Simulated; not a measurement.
All-electron atom: the fermium ion Fm4+ in [Rn] 5f10. Calculated with a radial shooting solver on a logarithmic mesh with Libxc functionals: scalar-relativistic Kohn-Sham, BLYP, spin-polarised, spherical densities, finite nucleus; open shells are filled with parallel spins first (spin-orbit coupling, left out, can overturn this in heavy ions); Fermi nuclear charge, rms radius 5.89 fm (estimated from 0.836 A^(1/3) + 0.57 fm).

Unscreened Slater integrals over Kohn-Sham orbitals (cm^-1). They are taken over the spin-up orbitals. Empty in this configuration: 6d.

integral,value
"F0(5f,5f)",195390
"F2(5f,5f)",97950
"F4(5f,5f)",64313
"F6(5f,5f)",47358
"F0(5f,6p)",150320
"F2(5f,6p)",65069
"G2(5f,6p)",39466
"G4(5f,6p)",29779
"F0(5f,6s)",173710
"G3(5f,6s)",52252
"F0(5f,6d)",114670
"F2(5f,6d)",37584
"F4(5f,6d)",19743
"G1(5f,6d)",18047
"G3(5f,6d)",14571
"G5(5f,6d)",11289
"F0(6p,6p)",131460
"F2(6p,6p)",72241
"F0(6p,6s)",143520
"G1(6p,6s)",88258
"F0(6p,6d)",106920
"F2(6p,6d)",52666
"G1(6p,6d)",58397
"G3(6p,6d)",36916
"F0(6s,6s)",161660
"F0(6s,6d)",112000
"G2(6s,6d)",28644
"F0(6d,6d)",93766
"F2(6d,6d)",50916
"F4(6d,6d)",34358

Derived for the open shells (J is the average intra-shell exchange parameter used in DFT+U). 5f: F4/F2 = 0.657, F6/F2 = 0.483, J = (286 F2 + 195 F4 + 250 F6)/6435 = 8142 cm^-1.

Cost: the run behind this needed 0.36 s of wall time on one thread (processor not recorded).
